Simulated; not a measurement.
The numbers below are computed, except where a source is named.
Ionisation ladder of astatine, from At I to At XXII. Each ion is in the ground configuration listed by NIST, and IE = E(next ion) - E(this ion). Level of theory: scalar-relativistic Kohn-Sham, PBE, spin-polarised, spherical densities, finite nucleus; open shells are filled with parallel spins first (spin-orbit coupling, left out, can overturn this in heavy ions); Fermi nuclear charge, rms radius 5.5391 fm (a radial shooting solver on a logarithmic mesh with Libxc functionals).

| species | configuration | E (hartree) | IE, Delta-SCF (eV) | -e(HOMO) (eV) | HOMO | <r> HOMO (bohr) | IE, NIST (eV) | kind | error (eV) |
|---|---|---|---|---|---|---|---|---|---|
| At I | [Hg] 6p5 | -22859.9425 | 9.950 | 6.354 | 6p down | 2.65 | 9.318 | exp. | +0.633 |
| At II | [Hg] 6p4 | -22859.5768 | 17.614 | 13.683 | 6p down | 2.49 | 17.88 | semi-emp. | -0.266 |
| At III | [Hg] 6p3 | -22858.9295 | 28.505 | 24.017 | 6p up | 2.34 | 26.58 | semi-emp. | +1.925 |
| At IV | [Hg] 6p2 | -22857.8820 | 37.767 | 33.093 | 6p up | 2.25 | 39.650 | semi-emp. | -1.883 |
| At V | [Hg] 6p1 | -22856.4941 | 47.338 | 42.530 | 6p up | 2.17 | 50.390 | semi-emp. | -3.052 |
| At VI | [Hg] | -22854.7544 | 74.794 | 68.898 | 6s | 1.77 | 72 | theory | +2.794 |
| At VII | [Xe] 4f14 5d10 6s1 | -22852.0058 | 88.060 | 81.967 | 6s up | 1.73 | 85 | theory | +2.960 |
| At VIII | [Xe] 4f14 5d10 | -22848.7697 | 132.75 | 123.23 | 5d | 1.08 | 130 | theory | +2.7 |
| At IX | [Xe] 4f14 5d9 | -22843.8911 | 152.27 | 142.49 | 5d down | 1.06 | 149 | theory | +3.3 |
| At X | [Xe] 4f14 5d8 | -22838.2953 | 172.29 | 162.28 | 5d down | 1.04 | 169 | theory | +3.3 |
| At XI | [Xe] 4f14 5d7 | -22831.9639 | 192.75 | 182.54 | 5d down | 1.02 | 192 | theory | +0.6 |
| At XII | [Xe] 4f14 5d6 | -22824.8806 | 213.59 | 203.21 | 5d down | 1.01 | 212 | theory | +1.6 |
| At XIII | [Xe] 4f14 5d5 | -22817.0313 | 241.23 | 230.29 | 5d up | 0.990 | 236 | theory | +5.2 |
| At XIV | [Xe] 4f14 5d4 | -22808.1663 | 263.61 | 252.48 | 5d up | 0.975 | 263 | theory | +0.6 |
| At XV | [Xe] 4f14 5d3 | -22798.4788 | 286.37 | 275.07 | 5d up | 0.961 | 287 | theory | -0.6 |
| At XVI | [Xe] 4f14 5d2 | -22787.9550 | 309.46 | 298.01 | 5d up | 0.947 | 311 | theory | -1.5 |
| At XVII | [Xe] 4f14 5d1 | -22776.5826 | 332.83 | 321.26 | 5d up | 0.935 | 335 | theory | -2.2 |
| At XVIII | [Xe] 4f14 | -22764.3513 | 449.21 | 436.29 | 5p | 0.822 | 452 | theory | -2.8 |
| At XIX | [Kr] 4d10 4f14 5s2 5p5 | -22747.8433 | 475.73 | 462.78 | 5p down | 0.814 | 481 | theory | -5.3 |
| At XX | [Kr] 4d10 4f14 5s2 5p4 | -22730.3605 | 502.32 | 489.35 | 5p down | 0.807 | 510 | theory | -7.7 |
| At XXI | [Kr] 4d10 4f14 5s2 5p3 | -22711.9005 | 535.72 | 522.30 | 5p up | 0.799 | 540 | theory | -4.3 |
| At XXII | [Kr] 4d10 4f14 5s2 5p2 | -22692.2131 | 563.33 | 549.89 | 5p up | 0.792 | 600 | theory | -36.7 |

Reference values: NIST Atomic Spectra Database (exp. = measured, semi-emp. = semi-empirical, theory = theoretical value adopted there). Errors are taken from the NIST values before rounding. The ionisation energy per charge of the ion left behind rises most, in proportion, at At VIII ([Xe] 4f14 5d10), from 12.580 to 16.594 eV. Against the entries that are not theoretical the mean signed error is +0.3 % and the largest +7.2 %. Open shells are spherical and high-spin; term and fine-structure splittings are not resolved. Spin-orbit splitting is averaged out at the scalar-relativistic level.

Timing: 23 timed runs behind this took 0.33 to 6 s of wall time each (median 0.35 s), on one thread (processor not recorded).
